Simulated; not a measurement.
Task: These are the eigenvalues of the occupied orbitals of an atom or ion with whole-number occupations (eV). Method: Dirac Kohn-Sham, PBE, spin-unpolarised, spherical densities, finite nucleus; Fermi nuclear charge, rms radius of each element as measured or else 0.836 A^(1/3) + 0.57 fm; computed with a radial shooting solver on a logarithmic mesh with Libxc functionals.

orbital  eigenvalue
1s1/2     -173480.1
2s1/2     -34629.29
2p1/2     -33680.48
2p3/2     -24848.57
3s1/2     -9180.297
3p1/2     -8721.565
3p3/2     -6604.378
3d3/2     -5884.543
3d5/2     -5506.267
4s1/2     -2565.792
4p1/2     -2344.337
4p3/2     -1750.277
4d3/2     -1404.209
4d5/2     -1304.595
4f5/2     -849.3885
4f7/2     -820.5503
5s1/2     -640.5234
5p1/2     -543.8970
5p3/2     -379.3451
5d3/2     -238.3628
5d5/2     -214.6122
6s1/2     -111.0819
6p1/2      -78.6015
5f5/2      -52.1344
6p3/2      -48.1232
5f7/2      -47.6469
7s1/2      -13.6780
6d3/2      -13.2221
6d5/2      -11.1335
6f5/2       -0.4317

Which element is it, and in what charge state? The configuration may be excited. Open shells, if any, fill j = l - 1/2 first.

Result: Z = 108, hassium, charge 0: Hs in [Rn] 5f14 6d5 7s2 6f1. The list shows which subshells hold electrons but not how many an open one holds; the 1s level, -6375.3 hartree, gives Z - s = 112.9 by -(Z - s)^2/2, which with screening and relativity narrows Z to a few neighbours, and the depths of the outer levels then fix element, charge and occupations together.

The run behind this took 0.22 s on one thread (processor not recorded).
